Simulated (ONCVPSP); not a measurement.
Pseudopotential generation for beryllium (Be): ONCV, PBE, non-relativistic.

ONCVPSP 4.0.1 was run on this input:

```
# ATOM AND REFERENCE CONFIGURATION
# atsym  z   nc   nv     iexc    psfile
  Be 4.00    1    1        4      upf
#
#   n    l    f
    1    0    2.00
    2    0    1.50
#
# PSEUDOPOTENTIAL AND OPTIMIZATION
# lmax
    1
#
#   l,   rc,      ep,       ncon, nbas, qcut
    0    1.70    0.00    3    7    3.20
    1    1.55    0.04    3    8    4.80
#
# LOCAL POTENTIAL
# lloc, lpopt,  rc(5),   dvloc0
    4    5    1.35    2.00
#
# VANDERBILT-KLEINMAN-BYLANDER PROJECTORs
# l, nproj, debl
    0    3    0.60
    1    2    1.70
#
# MODEL CORE CHARGE
# icmod, fcfact, rcfact
    3    2.25    1.55
#
# LOG DERIVATIVE ANALYSIS
# epsh1, epsh2, depsh
   -2.00    5.00    0.02
#
# OUTPUT GRID
# rlmax, drl
    6.00    0.01
#
# TEST CONFIGURATIONS
# ncnf
    4
# nvcnf
#   n    l    f
    1
    2    0    2.00
#
    1
    2    0    1.00
#
    2
    2    0    1.00
    2    1    1.00
#
    2
    2    0    0.00
    2    1    2.00
#
```

Command:

```bash
oncvpspnr.x < Be.dat > Be.out
```

Resulting log (shortened: citation, most of the input echo, consistency checks and plot data are left out):

```
ONCVPSP  (Optimized Norm-Conservinng Vanderbilt PSeudopotential)
scalar-relativistic version 4.0.1

#   n    l    f        energy (Ha)
    1    0    2.00    -4.1002729E+00
    2    0    1.50    -3.4898548E-01

Reference configufation results
  iterations    24
  all-electron total energy (Ha)   -1.44917606D+01

Begin loop to  construct optimized pseudo wave functions
and semi-local pseudopoentials for all angular momenta

   Wellstate for l =  0  n =  3
     eigenvalue =   0.2510
     asymptotic potential =   0.7510
     half-point radius =  5.3084

   Wellstate for l =  0  n =  4
     eigenvalue =   0.8510
     asymptotic potential =   1.3510
     half-point radius =  5.6700

Calculating optimized projector #   1

 for l=   0

    Fraction of norm inside rc  0.251509
    Optimizing pswf for qcut=   3.19 a_B^-1,  ecut=   5.08 Ha
    Residual kinetic energy error=  1.40D-03 Ha

    Energy error per electron        Cutoff
         Ha          eV             Ha
         0.01000     0.27211        2.58
         0.00100     0.02721        5.67
         0.00010     0.00272       38.73
         0.00001     0.00027       64.40

Calculating optimized projector #   2

 for l=   0

    Fraction of norm inside rc  0.146312
    Optimizing pswf for qcut=   3.19 a_B^-1,  ecut=   5.08 Ha
    Residual kinetic energy error=  1.94D-03 Ha

    Energy error per electron        Cutoff
         Ha          eV             Ha
         0.01000     0.27211        3.12
         0.00100     0.02721        5.87
         0.00010     0.00272       26.96
         0.00001     0.00027       71.55

Calculating optimized projector #   3

 for l=   0

    Fraction of norm inside rc  0.110972
    Optimizing pswf for qcut=   3.19 a_B^-1,  ecut=   5.08 Ha
    Residual kinetic energy error=  3.80D-03 Ha

    Energy error per electron        Cutoff
         Ha          eV             Ha
         0.01000     0.27211        3.90
         0.00100     0.02721        7.12
         0.00010     0.00272       25.46
         0.00001     0.00027       61.46

WARNING wellstate: moderately localized bound state found for n= 2 l=  1
WARNING scattering state with energy  0.05000000
WARNING will be used for the first projector

   Wellstate for l =  1  n =  3
     eigenvalue =   0.0500
     asymptotic potential =   0.5500
     half-point radius = 11.3295

   Wellstate for l =  1  n =  4
     eigenvalue =   1.7500
     asymptotic potential =   2.2500
     half-point radius =  3.8344

Calculating optimized projector #   1

 for l=   1

    Fraction of norm inside rc  0.084023
    Optimizing pswf for qcut=   4.80 a_B^-1,  ecut=  11.54 Ha
    Residual kinetic energy error=  2.19D-04 Ha

    Energy error per electron        Cutoff
         Ha          eV             Ha
         0.01000     0.27211        4.56
         0.00100     0.02721        8.82
         0.00010     0.00272       18.33
         0.00001     0.00027       90.37

Calculating optimized projector #   2

 for l=   1

    Fraction of norm inside rc  0.129826
    Optimizing pswf for qcut=   4.80 a_B^-1,  ecut=  11.54 Ha
    Residual kinetic energy error=  4.09D-03 Ha

    Energy error per electron        Cutoff
         Ha          eV             Ha
         0.01000     0.27211        9.78
         0.00100     0.02721       14.28
         0.00010     0.00272       38.84
         0.00001     0.00027       95.82

Construct Vanderbilt / Kleinmman-Bylander projectors

B matrix Hermiticity error, ll=   0
   1   2   -2.6924E-08
   1   3    3.1152E-08
   2   3   -1.4961E-08

  Orthonormal projector coefficients -6.5793E+01  1.5735E+00  1.3878E+00

B matrix Hermiticity error, ll=   1
   1   2    2.2542E-08

  Orthonormal projector coefficients -4.1515E+00 -1.3997E+00

Model core correction analysis
  based on d2Exc/dn_idn_j

d2excae - all-electron derivatives

   -5.944444D-02

d2excps - pseudofunction derivatives with no core correction

   -6.223823D-02

rms 2nd derivative error    2.793784E-03

rmatch, rhocmatch    1.0457    0.2284

Teter function model core charge with specified parameters

d2excps - pseudofunction derivatives with core correction

   -5.987096D-02

rms 2nd derivative error    4.265144E-04

Pseudoatom total energy   -0.867089

Diagnostic tests using Vanderbilt-Kleinman-Bylander pseudopotentials
  1 or more projectors used as specified by nproj input data

   l    rcore       rmatch      e in        delta e   norm test  slope test

   0   1.7078368   1.7596904  -0.3489855   0.0000331   1.0000309   0.9993558
   0   1.7078368   1.7596904   0.2510145   0.0001578   1.0000123   1.0000123
   0   1.7078368   1.7596904   0.8510145   0.0001028   1.0000709   1.0000709

   1   1.5519534   1.5990740   0.0500000  -0.0001911   0.9999489   0.9999489
   1   1.5519534   1.5990740   1.7500000   0.0000008   0.9999742   0.9999742

 Testing for bound ghosts
   n   l    E NL Schr. Eq   E Basis Diag.   E Cutoff

       0                      -15.882324     89.20  WARNING - GHOST(-)
   1   0       -0.348952       -0.331533     89.20

   2   1       -0.208412       -0.160833    125.04

 Testing for highly-localized positive-energy ghosts
       l    <radius>/rc     E Basis Diag.   E Cutoff

Test configuration 0

   n   l     f        eae           eps        diff
   1   0  2.0000   -4.10027285
   2   0  1.5000   -0.34898548   -0.34895242    3.31D-05

    Total energies and differences
      AE_ref= -1.44917606D+01  AE_tst= -1.44917606D+01  dif=  0.00D+00
      PS_ref= -8.67088765D-01  PS_tst= -8.67088765D-01  dif=  2.55D-15
      PSP excitation error= -2.55D-15

Test configuration 1

   n   l     f        eae           eps        diff
   1   0  2.0000   -3.90261027
   2   0  2.0000   -0.20612042   -0.20614057   -2.02D-05

    Total energies and differences
      AE_ref= -1.44917606D+01  AE_tst= -1.46299454D+01  dif= -1.38D-01
      PS_ref= -8.67088765D-01  PS_tst= -1.00527522D+00  dif= -1.38D-01
      PSP excitation error=  1.64D-06

Test configuration 2

   n   l     f        eae           eps        diff
   1   0  2.0000   -4.32791301
   2   0  1.0000   -0.50339663   -0.50295877    4.38D-04

    Total energies and differences
      AE_ref= -1.44917606D+01  AE_tst= -1.42790255D+01  dif=  2.13D-01
      PS_ref= -8.67088765D-01  PS_tst= -6.54440463D-01  dif=  2.13D-01
      PSP excitation error=  8.68D-05

Test configuration 3

   n   l     f        eae           eps        diff
   1   0  2.0000   -3.95471532
   2   0  1.0000   -0.22649161   -0.22635273    1.39D-04
   2   1  1.0000   -0.09316951   -0.09343967   -2.70D-04

    Total energies and differences
      AE_ref= -1.44917606D+01  AE_tst= -1.44972675D+01  dif= -5.51D-03
      PS_ref= -8.67088765D-01  PS_tst= -8.72874529D-01  dif= -5.79D-03
      PSP excitation error=  2.79D-04

Test configuration 4

   n   l     f        eae           eps        diff
   1   0  2.0000   -3.99930452
   2   1  2.0000   -0.10800200   -0.10812100   -1.19D-04

    Total energies and differences
      AE_ref= -1.44917606D+01  AE_tst= -1.43636214D+01  dif=  1.28D-01
      PS_ref= -8.67088765D-01  PS_tst= -7.39875061D-01  dif=  1.27D-01
      PSP excitation error=  9.26D-04
```

oncvpspnr.x prints “scalar-relativistic version” in its banner although the run is non-relativistic.

Note: ghosts flagged at negative energy: s at -432.2 eV; no localised positive-energy state flagged. A true bound ghost makes a file unfit for plane-wave use.

The run took about 3.8 s on one core of a shared server CPU.
